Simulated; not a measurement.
The rutherfordium ion Rf3+, configuration [Hg] 5f14 6p5.75 7s1 6f0.25 (fractional occupations, a model configuration). Calculated with a radial shooting solver on a logarithmic mesh with Libxc functionals: scalar-relativistic Kohn-Sham, SCAN, spin-polarised, spherical densities, finite nucleus; open shells are filled with parallel spins first (spin-orbit coupling, left out, can overturn this in heavy ions); meta-GGA in the generalised Kohn-Sham scheme; Fermi nuclear charge, rms radius 5.95 fm (estimated from 0.836 A^(1/3) + 0.57 fm).

Normalised radial functions P(r) = r R(r), r in bohr:

```
   r/bohr * 6p up, o 6p down, + 5f up (the largest magnitude, 1.09, reaches the edge; | marks zero, & curves that meet)
 0.001794                             &
 0.002491                             &
 0.003458                             +&
   0.0048                             +&
 0.006663                             + &
 0.009249                             + &
  0.01284                             +  &
  0.01768                             +   &
  0.02455                             +    &
  0.03407                             |+  &
   0.0473                             |&
  0.06566                         &   |  +
  0.09115                       &     |      +
   0.1265                          &  |          +
   0.1757                             |     &        +
   0.2439                             |       &    +
   0.3385                           & |+
   0.4699             +  &            |
   0.6523  +                     &    |
   0.9056   +                         |              &
    1.257           +                 |                       *o
    1.745                    +        |                  &
    2.422                          +  |       &
    3.363                            +| &
    4.668                             &
     6.48                             &
    8.996                             &
    12.49                             &
```

6p up: eigenvalue -64.009 eV, 4 radial nodes at r = 0.0503, 0.143, 0.322, 0.708 bohr, <r> = 1.44 bohr, 90 % of the charge inside 2.07 bohr. 6p down: eigenvalue -63.333 eV, 4 radial nodes at r = 0.0503, 0.143, 0.322, 0.708 bohr, <r> = 1.43 bohr, 90 % of the charge inside 2.05 bohr. 5f up: eigenvalue -48.427 eV, 1 radial node at r = 0.344 bohr, <r> = 0.931 bohr, 90 % of the charge inside 1.46 bohr.

Time and hardware: the run behind this took 0.3 s of wall time on one thread (processor not recorded).
